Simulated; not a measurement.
Reactions of BClH₄SeSi, SMILES `[SiH3][Se]BCl`.

Computed with an electronic-structure code on PBE0-D4/def2-TZVP structures; ΔE is electronic, products minus reactants. CCSD(T)/CBS adds triple-zeta CCSD(T) − MP2 to the extrapolated MP2 energy (def2 sets, frozen cores). This one scheme is used for every species. Functionals use def2-TZVPP. B3LYP here is the variant with VWN-RPA as its local correlation; programs differ in this. For Ge, Se outer-core shells are correlated without core-valence functions, which leaves a few kJ/mol of doubt a bond. Scalar relativity is left out up to krypton. Each species was taken in one conformer, which may not be the lowest.

```csv
reaction,PBE0-D4 (eV),B3LYP-D4 (eV),ωB97X-V (eV),r2SCAN-D4 (eV),CCSD(T)/CBS(def2) (eV)
`[SiH3][Se]BCl` + `B[SiH](F)CC` → `B[SiH](F)BCl` + `CC[Se][SiH3]`,1.35,1.32,1.34,1.38,1.38
`[SiH3][Se]BCl` + `C[CH](C)[GeH3]` → `CC(C)BCl` + `[SiH3][Se][GeH3]`,-0.15,-0.16,-0.17,-0.13,-0.08
`[SiH3][Se]BCl` + `C=[N][AlH2]` → `ClB[SeH]` + `[AlH2]/[N]=C\[SiH3]`,0.72,0.67,0.71,0.70,0.73
`[SiH3][Se]BCl` + H₂S → `SBCl` + `[SiH3][SeH]`,-0.12,-0.12,-0.13,-0.13,-0.07
`[SiH3][Se]BCl` + `C#CSC` → `C#CS[SiH3]` + `C[Se]BCl`,0.02,0.00,0.01,0.01,0.01
`[SiH3][Se]BCl` + `C#CC` → `C#C[SiH3]` + `C[Se]BCl`,0.56,0.47,0.49,0.50,0.46
`[SiH3][Se]BCl` + `CCB(F)Cl` → `C[Se]BCl` + `FB(Cl)C[SiH3]`,0.45,0.41,0.44,0.42,0.45
`[SiH3][Se]BCl` + `C#CC=C` → `C#C[Se][SiH3]` + `C=CBCl`,0.85,0.79,0.76,0.87,0.82
```

Largest T1 diagnostic: 0.015, for `[AlH2]/[N]=C\[SiH3]`.

Wall times of runs on species here (3 to 14 atoms): PBE0-D4/def2-TZVPP single point (23 runs), 0.25 to 10 s each; r2SCAN-D4/def2-TZVPP single point (23 runs), 0.45 to 12 s each; PBE0-D4/def2-TZVP relaxation (23 runs), 0.6 s to 1.7 min each; PBE0-D4/def2-TZVP vibrational analysis (20 runs), 2.9 s to 12 min each. They ran on 2 to 4 threads of various Arm Neoverse and Intel Xeon processors (where recorded). Some hosts were shared, so the times are rough. The program was a development build.
